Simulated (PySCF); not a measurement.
Species: C3H9FGe.
SMILES with atom numbers: `[CH3:1][CH2:2][GeH2:3][CH2:4][F:5]` (hydrogens: H6, H7, H8 on C1; H9, H10 on C2; H11, H12 on Ge3; H13, H14 on C4)

Torsions of this conformer, `[CH3:1][CH2:2][GeH2:3][CH2:4][F:5]`: C1–C2–Ge3–C4 62°, C2–Ge3–C4–F5 57°.

The closed-shell ground state was solved at several levels (PySCF, density fitting, gas phase). Isolated species at its GFN2-xTB geometry (one conformer only). Relativistic effects, spin–orbit coupling among them, are left out although an element past zinc is present.

```tsv
level	basis functions	HOMO (eV)	LUMO (eV)	gap (eV)	dipole (D)
B3LYP/pcJ-1 (pcSseg-1 on Ge)	239	-7.84	0.84	8.68	1.48
CAM-B3LYP/def2-SVPD	193	-9.50	1.14	10.64	1.56
```

**Question.** What might PBE0/pcSseg-1 (154 basis functions) give for the same quantities?

**Answer.** HOMO -8.08 eV, LUMO 1.10 eV, gap 9.18 eV, dipole 1.49 D.

**Question.** Over all these levels, which gives the widest orbital gap and which the narrowest?

**Answer.** CAM-B3LYP/def2-SVPD (range-separated hybrid) has the widest, 10.64 eV, and B3LYP/pcJ-1 (pcSseg-1 on Ge) (global hybrid, 20 % exact exchange) the narrowest, 8.68 eV. Functional and basis both differ between the two, so the spread mixes both effects.

**Question.** How far do the dipole and the HOMO energy spread over the levels?

**Answer.** The dipole runs from 1.48 to 1.56 D (mean 1.51 D) and the HOMO from -9.50 to -7.84 eV.

Timing: 3 timed runs behind this (inputs of 14 atoms) needed 42 to 93 s of wall time each, on one thread of Arm Neoverse N1. For example: PBE0/pcSseg-1 NMR shielding, 42 s; TDDFT CAM-B3LYP/def2-SVPD, 67 s. Each time covers all that its run computed. The hosts were shared with other jobs.
